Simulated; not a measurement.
Reaction (cleavage of the Si–P bond): `P[SiH2]CCl` + CH₃NH₂ → `CN[SiH2]CCl` + PH₃

Isolated molecules relaxed with PBE0-D4/def2-TZVP; ΔE leaves out vibrations. CCSD(T)/CBS adds triple-zeta CCSD(T) − MP2 to the extrapolated MP2 energy (def2 sets, frozen cores). This one scheme is used for every species. Each species was taken in one conformer, which may not be the lowest.

`P[SiH2]CCl`:

Z-matrix (Å, degrees):
```
Si
C 1 1.889
P 1 2.247 2 114.4
H 1 1.490 2 107.6 3 -120.3
H 1 1.485 2 108.5 3 121.6
Cl 2 1.784 1 110.5 3 -61.5
H 2 1.091 1 111.0 3 179.4
H 2 1.090 1 111.8 3 58.3
H 3 1.420 1 93.1 2 44.3
H 3 1.422 1 93.3 2 -49.6
```

CH₃NH₂:

```xyz
7

C     0.543    0.131    0.103
N    -0.749   -0.506   -0.087
H     0.565    1.216   -0.075
H     1.276   -0.331   -0.563
H     0.887   -0.045    1.125
H    -1.081   -0.364   -1.032
H    -1.441   -0.100    0.529
```

`CN[SiH2]CCl`:

Cartesian coordinates in Å:
```
C 1.140 -1.526 -0.192
N 0.034 -0.862 -0.849
Si -1.096 0.118 -0.024
C -0.385 1.709 0.708
Cl 0.364 2.679 -0.595
H 1.425 -2.435 -0.729
H 0.838 -1.830 0.814
H 2.033 -0.895 -0.093
H 0.212 -0.645 -1.817
H -2.161 0.500 -0.982
H -1.639 -0.651 1.132
H 0.390 1.513 1.450
H -1.155 2.325 1.176
```

PH₃:

Cartesian coordinates in Å:
```
P -0.460 -0.277 -0.221
H 0.385 0.561 -0.995
H 0.634 -0.952 0.382
H -0.558 0.668 0.835
```

```tsv
species	CCSD(T)/CBS(def2) energy (Eh)
`P[SiH2]CCl`	-1131.45718
CH₃NH₂	-95.75281
`CN[SiH2]CCl`	-884.49951
PH₃	-342.72256
```

(1) Work out ΔE.

Largest T1 diagnostic among the species: 0.013.

Answers

(1) ΔE = (-884.49951) + (-342.72256) − (-1131.45718) − (-95.75281) = -0.01208 Eh = -31.7 kJ/mol.

From PBE to PBE0 (25 % exact exchange), in def2-TZVPP and without D4, ΔE moves by −3.7 kJ/mol. In def2-TZVPP, CCSD(T) changes the Hartree–Fock value by +12.0 kJ/mol (the triples alone add +2.3 kJ/mol) and MP2 changes it by +11.0 kJ/mol.

Wall-clock times of runs on species here (4 to 13 atoms): PBE0-D4/def2-TZVPP single point (4 runs), 0.65 to 5 s each on 2 to 4 threads; PBE0-D4/def2-TZVP relaxation (4 runs), 2.5 to 44 s each on 2 to 4 threads; PBE0-D4/def2-TZVP vibrational analysis (3 runs), 8.5 s to 3.4 min each on 2 threads; CCSD(T)/def2-TZVPP single point (4 runs), 1 s to 7 min each on 2 to 4 threads. The processor was Arm Neoverse V1 (where recorded). Some hosts were shared, so the times are rough. The program was a development build.
